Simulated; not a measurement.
Sg III, 104 electrons, occupied as [Rn] 5f14 6d3 7s1 (the NIST ground configuration). All-electron calculation, Dirac Kohn-Sham, PBE, spin-unpolarised, spherical densities, finite nucleus; open shells fill j = l - 1/2 first; Fermi nuclear charge, rms radius 5.97 fm (estimated from 0.836 A^(1/3) + 0.57 fm). Program: a radial shooting solver on a logarithmic mesh with Libxc functionals.

Unscreened Slater integrals over Kohn-Sham orbitals (cm^-1). Large and small components are both included. Empty in this configuration: 6d5/2.

\begin{tabular}{lr}
integral & value \\ \hline
F0(6d3/2,6d3/2) & 98878 \\
F2(6d3/2,6d3/2) & 52352 \\
F0(6d3/2,7s1/2) & 82115 \\
G2(6d3/2,7s1/2) & 29454 \\
F0(6d3/2,5f7/2) & 123640 \\
F2(6d3/2,5f7/2) & 37651 \\
G3(6d3/2,5f7/2) & 13590 \\
G5(6d3/2,5f7/2) & 10528 \\
F0(6d3/2,5f5/2) & 124050 \\
F2(6d3/2,5f5/2) & 36685 \\
G1(6d3/2,5f5/2) & 15334 \\
G3(6d3/2,5f5/2) & 12627 \\
F0(6d3/2,6d5/2) & 95798 \\
F2(6d3/2,6d5/2) & 50562 \\
G2(6d3/2,6d5/2) & 50366 \\
G4(6d3/2,6d5/2) & 33471 \\
F0(7s1/2,7s1/2) & 73614 \\
F0(7s1/2,5f7/2) & 93254 \\
G3(7s1/2,5f7/2) & 4637.6 \\
F0(7s1/2,5f5/2) & 93462 \\
G3(7s1/2,5f5/2) & 4440.6 \\
F0(7s1/2,6d5/2) & 80604 \\
G2(7s1/2,6d5/2) & 32107 \\
F0(5f7/2,5f7/2) & 227120 \\
F2(5f7/2,5f7/2) & 114100 \\
F4(5f7/2,5f7/2) & 75254 \\
F6(5f7/2,5f7/2) & 55580 \\
F0(5f7/2,5f5/2) & 230160 \\
F2(5f7/2,5f5/2) & 115640 \\
F4(5f7/2,5f5/2) & 76300 \\
G2(5f7/2,5f5/2) & 115360 \\
G4(5f7/2,5f5/2) & 76152 \\
G6(5f7/2,5f5/2) & 56266 \\
F0(5f7/2,6d5/2) & 117130 \\
F2(5f7/2,6d5/2) & 33410 \\
F4(5f7/2,6d5/2) & 16481 \\
G1(5f7/2,6d5/2) & 13470 \\
G3(5f7/2,6d5/2) & 11174 \\
G5(5f7/2,6d5/2) & 8731.9 \\
F0(5f5/2,5f5/2) & 233330 \\
F2(5f5/2,5f5/2) & 117350 \\
F4(5f5/2,5f5/2) & 77494 \\
F0(5f5/2,6d5/2) & 117480 \\
F2(5f5/2,6d5/2) & 32502 \\
F4(5f5/2,6d5/2) & 15787 \\
G1(5f5/2,6d5/2) & 12198 \\
G3(5f5/2,6d5/2) & 10353 \\
G5(5f5/2,6d5/2) & 8151.8 \\
F0(6d5/2,6d5/2) & 93037 \\
F2(6d5/2,6d5/2) & 49242 \\
F4(6d5/2,6d5/2) & 32692 \\
\end{tabular}

Time and hardware: the calculation behind this took 0.27 s on one thread (processor not recorded).
